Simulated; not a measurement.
Reactions of `C[Si]C(C)C`.

Gas-phase electronic energies from the program, PBE0-D4/def2-TZVP geometries. CCSD(T)/CBS is the MP2 limit (def2-TZVPP, def2-QZVPP) plus CCSD(T) − MP2 in def2-TZVPP, frozen cores. This one scheme is used for every species. def2 core potentials past Kr. For Sn outer-core shells are correlated without core-valence functions, which leaves a few kJ/mol of doubt a bond. Scalar relativity is left out up to krypton. One conformer a species, not always the lowest.

```tsv
reaction	CCSD(T)/CBS(def2) (eV)
`C[Si]C(C)C` + `[NH2][Zn][OH]` → `C[Si]N` + `C[CH](C)[Zn][OH]`	?
`C[Si]C(C)C` + `N#C[Si](F)(F)Cl` → `CC(C)[Si]Cl` + `C[Si](F)(F)C#N`	-0.74
`C[Si]C(C)C` → `C/C=C(\C)[SiH3]`	-0.75
`C[Si]C(C)C` → `C=CCC[SiH3]`	-0.60
`C[Si]C(C)C` + `COCN` → `CNCOC` + `CC(C)[SiH]`	?
`C[Si]C(C)C` → `C1CC[SiH2]C1`	-1.62
`C[Si]C(C)C` + `C[O][Sn]([NH2])([O]C)[O]C` → `C[O][Sn]([NH]C(C)C)([O]C)[O]C` + `C[SiH]`	0.48
`C[Si]C(C)C` + H₂ → `CC(C)[SiH]` + CH₄	-0.25
`C[Si]C(C)C` → `C[SiH]1CCC1`	-1.32
`C[Si]C(C)C` → `C=C([SiH3])CC`	?
```

Task: Fill in the missing values. (Estimate.)

Result: The calculation gave: `C[Si]C(C)C` + `[NH2][Zn][OH]` → `C[Si]N` + `C[CH](C)[Zn][OH]`: -0.93 eV; `C[Si]C(C)C` + `COCN` → `CNCOC` + `CC(C)[SiH]`: +0.76 eV; `C[Si]C(C)C` → `C=C([SiH3])CC`: -0.67 eV.

Largest T1 diagnostic: 0.017, for `[NH2][Zn][OH]`.

Wall times of runs on species here: CCSD(T)/def2-TZVPP single point (18 runs), 0.1 s to 18 min each. They ran on 2 to 11 threads of various AMD EPYC, Arm Neoverse and Intel Xeon processors (where recorded), plus one NVIDIA H100 GPU for 3 of the runs. Some shared hosts and GPUs; development build.
